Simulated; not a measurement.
`F[SiH](F)O[SiH3]` + ethylene → `C=C[SiH](F)O[SiH3]` + H–F at 600 K and 1 bar (formal exchange of groups at the Si–F bond).

Isolated molecules relaxed with PBE0-D4/def2-TZVP; ΔE leaves out vibrations. CBS: MP2 limit from def2 TZ/QZ plus the TZ coupled-cluster correction, frozen cores. This one scheme is used for every species. One conformer a species, not always the lowest.

```json
{"species": "`F[SiH](F)O[SiH3]`", "CCSD(T)/CBS energy (Eh)": "-855.55648", "H − E (kJ/mol)": "179.8", "S (J/(mol·K))": "465.0"}
{"species": "`C=C`", "CCSD(T)/CBS energy (Eh)": "-78.48111", "H − E (kJ/mol)": "161.6", "S (J/(mol·K))": "257.2"}
{"species": "`C=C[SiH](F)O[SiH3]`", "CCSD(T)/CBS energy (Eh)": "-833.58428", "H − E (kJ/mol)": "300.6", "S (J/(mol·K))": "524.6"}
{"species": "H–F", "CCSD(T)/CBS energy (Eh)": "-100.39570", "H − E (kJ/mol)": "42.3", "S (J/(mol·K))": "194.0"}
```

H − E and S are ideal-gas, rigid-rotor, harmonic terms from PBE0-D4/def2-TZVP, for one conformer and one mirror image of each species. 1 Eh = 2625.50 kJ/mol, R = 8.31446 J/(mol·K).

By hand: ΔE, ΔH, ΔS and ΔG.

ΔE = (-833.58428) + (-100.39570) − (-855.55648) − (-78.48111) = 0.05761 Eh = 151.3 kJ/mol. Δ(H − E) = 300.6 + 42.3 − 179.8 − 161.6 = 1.5, so ΔH = 152.8 kJ/mol. ΔS = 524.6 + 194.0 − 465.0 − 257.2 = -3.6 J/(mol·K). ΔG = 152.8 − 600 × (-3.6)/1000 = 155.0 kJ/mol.

By hand: the equilibrium constant, and the temperature at which ΔG would vanish if ΔH and ΔS stayed fixed.

log₁₀ K = −ΔG/(RT ln 10) = -13.5. ΔH and −TΔS have one sign here, so there is no such temperature. One of them is within its doubt of zero, so this could turn.

The number of gas molecules stays the same, so ΔS is small and ΔH decides. A doubt of 5 kJ/mol in ΔE shifts log₁₀ K by 0.4 here. Other conformers and mirror images would add mixing entropy, several J/(mol·K) or more a flexible species. Modes under 60 cm⁻¹, often nearly free rotors, make the harmonic entropy too high. These are equilibria of isolated gas molecules and say nothing of rates. Largest T1 diagnostic: 0.012 (customary marks: 0.02 for closed shells, 0.045 for open ones).

Wall-clock times of runs on species here (2 to 13 atoms): PBE0-D4/def2-TZVP relaxation (4 runs), 0.76 to 36 s each on 2 to 4 threads, plus one NVIDIA H100 GPU for one of the runs; PBE0-D4/def2-TZVP vibrational analysis (4 runs), 1.2 s to 2.1 min each on 2 to 4 threads, plus one NVIDIA H100 GPU for one of the runs. They ran on AMD EPYC 7R13 or Intel Xeon Platinum 8375C (where recorded). Some hosts and some GPUs were shared with other jobs. The program was a development build.
